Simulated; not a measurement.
A structure relaxed at PBE-D4/def2-SVP, charge 0, singlet:

```xyz
12

Mg    0.271   -0.154    0.840
C    -0.087   -1.125    2.680
H    -0.109   -2.232    2.571
H    -1.061   -0.828    3.127
H     0.697   -0.892    3.433
C     0.612    0.812   -1.026
C    -0.441    0.555   -2.121
H     1.619    0.509   -1.394
H     0.701    1.907   -0.839
H    -0.215    1.083   -3.076
H    -0.530   -0.523   -2.377
H    -1.457    0.888   -1.816
```

Give its formula, name or SMILES and point group.

MgMeEt (C3H8Mg). Point group Cs (tolerance 0.1 Å).

Summarise the bond lengths by kind (pairs closer than 1.2 times the sum of covalent radii, bridged metal pairs left out).

2 × C–Mg 2.11 to 2.13 Å; 1 × C–C 1.54 Å; 8 × C–H 1.11 Å.

Time and hardware: the PBE-D4/def2-SVP relaxation behind this (12 atoms in its input) took 11 s (wall time) on 4 threads of Intel Xeon at 2.5 GHz. The host was shared, and the program was a development build.
